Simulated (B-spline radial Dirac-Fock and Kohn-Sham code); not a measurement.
Scattering functions of Fe⁷⁺

System: iron as Fe⁷⁺, configuration [Ar] 3d1, inside a Watson sphere of charge -7 and radius 1.6 Å (a model of the Madelung potential; inside it an electron's potential energy is raised by 63.0 eV).

Input of the calculation (task.json; shells as n, l, electrons):

```json
{"items": [{
  "Z": 26,
  "q": 7,
  "cfg": [[1, 0, 2], [2, 0, 2], [2, 1, 6], [3, 0, 2], [3, 1, 6], [3, 2, 1]],
  "A": 56,
  "rrms": 3.7377,
  "watson": [-7, 1.6],
  "do": ["scatter"],
  "s": [0.0, 0.08, 0.09, 0.12, 0.14, 0.18, 0.22, 0.27, 0.33, 0.4, 0.5, 0.61, 0.75, 0.93, 1.14, 1.4, 1.72, 2.12, 2.61, 3.21, 3.95, 4.86, 5.98],
  "pz": [0, 0.1, 0.2, 0.3, 0.4, 0.5, 0.6, 0.8, 1.0, 1.2, 1.4, 1.6, 1.8, 2.0, 2.5, 3.0, 4.0, 5.0, 7.0, 10.0, 15.0, 20.0, 30.0, 40.0, 60.0, 100.0],
  "hv_scatter": [1000, 2000, 5000, 17479.3, 20000, 30000, 100000, 500000]
}]}
```

Run with: `python xray_run.py task.json out`

Calculated with a B-spline atomic structure program, using configuration-average Dirac-Fock orbitals. f₀ is the Fourier transform of the spherical electron density, S the Waller-Hartree incoherent function, and s = sin θ/λ. The electron scattering factor follows from the Mott-Bethe formula f_e = 0.023934 Å⁻¹·(Z − f₀)/s².

```
s (Å⁻¹)      f₀       S  f_e (Å)
      0  19.000   0.000        –
   0.08  18.682   0.343   27.367
   0.09  18.599   0.432   21.868
   0.12  18.297   0.750   12.802
   0.14  18.055   1.002    9.702
   0.18  17.482   1.586    6.293
   0.22  16.810   2.247    4.544
   0.27  15.870   3.136    3.326
   0.33  14.660   4.228    2.492
    0.4  13.233   5.455    1.910
    0.5  11.348   7.027    1.403
   0.61   9.652   8.477    1.052
   0.75   8.116   9.937    0.761
   0.93   6.910  11.329    0.528
   1.14   6.030  12.531    0.368
    1.4   5.130  13.713    0.255
   1.72   4.068  14.878    0.177
   2.12   2.955  15.934    0.123
   2.61   2.069  16.755    0.084
   3.21   1.524  17.358    0.057
   3.95   1.226  17.833    0.038
   4.86   1.022  18.236    0.025
   5.98   0.816  18.561    0.017
```

f₀ starts at the number of electrons, 19, and has fallen to half at s ≈ 0.62 Å⁻¹. The sum of ⟨r²⟩ over the electrons is 6.841 bohr². For an ion f_e diverges as s goes to zero, because of the net charge.
